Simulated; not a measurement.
Isolated molecules relaxed with PBE0-D4/def2-TZVP; ΔE leaves out vibrations. CCSD(T)/CBS is the MP2 limit (def2-TZVPP, def2-QZVPP) plus CCSD(T) − MP2 in def2-TZVPP, frozen cores. DFT in def2-TZVPP. B3LYP here is the variant with VWN-RPA as its local correlation; programs differ in this. One conformer a species, not always the lowest.

Consider the cleavage of the B–Al bond: `[BH2][AlH][O]C` + `CC(C)N` → `BNC(C)C` + `C[O][AlH2]`.

Q: Is it downhill or uphill in electronic energy at CCSD(T)/CBS, and by how much? (An estimate is asked.)

A: the program gave: Downhill: ΔE = -189.3 kJ/mol.

Q: What do these levels give: B3LYP-D4, r2SCANh-D4, BHLYP-D4, B2PLYP, B3LYP, SCS-MP2/def2-TZVPP? (Estimate.)

A: Computed: B3LYP-D4 -196.2, r2SCANh-D4 -193.7, BHLYP-D4 -194.0, B2PLYP -195.9, B3LYP -193.6, SCS-MP2/def2-TZVPP -195.2 kJ/mol.

Largest T1 diagnostic among the species: 0.012.

In def2-TZVPP, CCSD(T) changes the Hartree–Fock value by −7.4 kJ/mol (the triples alone add −2.9 kJ/mol) and MP2 changes it by −16.1 kJ/mol. At CCSD(T), def2-SVP lies −19.2 kJ/mol from the extrapolated value and def2-TZVPP −1.2 kJ/mol. Leaving LDA and LC-ωPBE aside and taking each functional with its dispersion term where it has one, the values, not all of them listed here, spread over 11.2 kJ/mol, from B97M-V to ωB97X-V. LDA lies −18.7 kJ/mol from PBE without D4.

Wall times of runs on species here (8 to 15 atoms): LC-wPBE/def2-TZVPP single point (4 runs), 0.9 to 3.2 s each; B3LYP-D4/def2-TZVPP single point (4 runs), 1.1 to 5.5 s each; B97M-V/def2-TZVPP single point (4 runs), 3.3 to 12 s each; PBE0-D4/def2-TZVP vibrational analysis (4 runs), 27 s to 2.9 min each. They ran on 2 to 4 threads of Arm Neoverse V1 or Arm Neoverse V2. The hosts were shared with other jobs. The program was a development build.
